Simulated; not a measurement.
C4H4, SMILES `C#C[C]C` (charge 0, multiplicity 3).

Cartesian coordinates (Å):
SMILES: C#C[C]C
```xyz
8

C      2.4400     0.2105     0.2546
C      1.1939     0.1122    -0.0072
C     -0.0484    -0.0108    -0.1888
C     -1.4707    -0.1512    -0.4042
H      3.4754     0.4087     0.1065
H     -1.9973    -0.3413     0.5368
H     -1.6932    -0.9835    -1.0800
H     -1.8996     0.7553    -0.8437
```
Charge 0, spin multiplicity 3.

Task: Give the CASSCF energy (for this triplet the same as the ROHF energy, with both active orbitals singly occupied) and the corrected energy for frozen-core SC-NEVPT2@CASSCF(2e,2o)/cc-pVTZ // B3LYP-D3(BJ)/def2-TZVP.

Result: 
```
Property                    Value
-------------------  ------------
CASSCF energy        -153.6793 Ha
corrected energy     -154.3047 Ha
```
